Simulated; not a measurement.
`[CH3][Al]([F])[BH]O` + `[OH][GeH3]` → `[CH3][Al]([F])[O][GeH3]` + `BO`  (cleavage of the Al–B bond)

Calculated with an electronic-structure code (gas phase, PBE0-D4/def2-TZVP geometries, no zero-point term in ΔE). CBS: MP2 limit from def2 TZ/QZ plus the TZ coupled-cluster correction, frozen cores. This one scheme is used for every species. Functionals use def2-TZVPP. B3LYP here is the variant with VWN-RPA as its local correlation; programs differ in this. For Ge outer-core shells are correlated without core-valence functions, which leaves a few kJ/mol of doubt a bond. Scalar relativity is left out up to krypton. One conformer a species, not always the lowest.

```
             level  ΔE (kJ/mol)
         r2SCAN-D4       -199.7
          B3LYP-D4       -200.0
             B3LYP       -197.2
SCS-MP2/def2-TZVPP       -210.5
    MP2/def2-QZVPP       -210.1
SCS-MP2/def2-QZVPP       -209.8
      HF/CBS(def2)       -218.4
     MP2/CBS(def2)       -208.8
```

Task: What does CCSD(T)/CBS give? (An estimate is asked.)

Result: the program gave: -199.2 kJ/mol. The listed levels differ from it by -0.5, -0.8, 2.0, -11.3, -10.9, -10.6, -19.2, -9.6 kJ/mol.

Largest T1 diagnostic among the species: 0.014.

From PBE to PBE0 (25 % exact exchange), in def2-TZVPP and without D4, ΔE moves by −8.2 kJ/mol. In def2-TZVPP, CCSD(T) changes the Hartree–Fock value by +15.6 kJ/mol (the triples alone add +2.0 kJ/mol) and MP2 changes it by +6.0 kJ/mol.

CCSD(T)/CBS has its own doubt, a few kJ/mol and more with outer-core shells, so smaller differences from it don't rank the levels.

Wall times of runs on species here (5 to 11 atoms): PBE0-D4/def2-TZVPP single point (4 runs), 0.4 to 4.3 s each; r2SCAN-D4/def2-TZVPP single point (4 runs), 0.75 to 7 s each; CCSD(T)/def2-TZVPP single point (4 runs), 2.5 s to 6 min each; PBE0-D4/def2-TZVP relaxation (4 runs), 2.2 s to 2.4 min each. They ran on 2 to 4 threads of various AMD EPYC, Arm Neoverse and Intel Xeon processors (where recorded). Some hosts were shared, and the program was a development build.
